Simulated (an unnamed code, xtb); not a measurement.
**Relative energy of two structures of CF2SSi**

We compare X, the triplet with the links of `F[Si](F)=C=S`, with Y, a singlet given by its coordinates. Both are isolated molecules in the gas phase, relaxed with B3LYP-D3(BJ)/def2-SVP.

X (Å):

```
atom    x (Å)    y (Å)    z (Å)
   C   0.0101   0.8800  -1.6542
   F  -1.6140  -0.8668   0.0949
   F  -2.0286  -0.9761  -2.4164
   S   1.1355   1.9698  -1.5111
  Si  -0.9001  -0.5875  -1.3304
```

Y (Å):

```yaml
atoms:
  - { symbol: C, position_ang: [-0.1178, 0.9932, -1.4587] }
  - { symbol: F, position_ang: [-1.6215, -0.8071, 0.0830] }
  - { symbol: F, position_ang: [-1.9779, -0.8535, -2.4625] }
  - { symbol: S, position_ang: [1.1209, 1.8954, -1.6491] }
  - { symbol: Si, position_ang: [-0.8008, -0.8087, -1.3300] }
```

Close contacts (Å): C1–S4 1.54, C1–Si5 1.93, F2–Si5 1.63, F3–Si5 1.63.

Task: Which of the two would you expect CCSD(T)/def2-SVP electronic energies to favour?

Result: Structure Y; the calculation gives E(Y) − E(X) = −18.0 kcal/mol.

The same difference at several levels:

```tsv
level	geometry	E(Y) − E(X) (kcal/mol)	departure from the last row (kcal/mol)	job, with rough time for the two
B3LYP-D3(BJ)/def2-SVP	B3LYP-D3(BJ)/def2-SVP	−13.0	+5.0	optimisation, 2 min
HF/def2-SVP	B3LYP-D3(BJ)/def2-SVP	+8.3	+26.3	part of the CCSD(T) run
MP2/def2-SVP	B3LYP-D3(BJ)/def2-SVP	−19.6	−1.6	part of the CCSD(T) run
CCSD(T)/def2-SVP	B3LYP-D3(BJ)/def2-SVP	−18.0		single point, 30 s
```

HF/def2-SVP puts the two in the other order. The largest departure from CCSD(T)/def2-SVP is that of HF/def2-SVP, 26.3 kcal/mol. The closed-shell reference of Y is unstable towards spin breaking, so its energies are less sure. Levels run at GFN2-xTB geometries aren't shown. MP2 in a larger basis moves the difference by +0.1 kcal/mol, a step that isn't added because spin contamination makes open-shell MP2 unreliable in this search.

With harmonic frequencies from B3LYP-D3(BJ)/def2-SVP (ideal gas, rigid rotor, one conformer each, 298.15 K, 1 atm): the zero-point term adds −0.1 kcal/mol; ΔH is −18.2 and ΔG −17.2 kcal/mol.

The T1 diagnostic of structure Y is large, so the coupled-cluster value is less sure. Open shells are spin-unrestricted. The correlated steps freeze 13 core orbitals. ΔG holds the spin degeneracy. Mirror images aren't counted in ΔG. Codes used: unnamed code; the last row on 1 thread of Arm Neoverse V1 on a shared host.
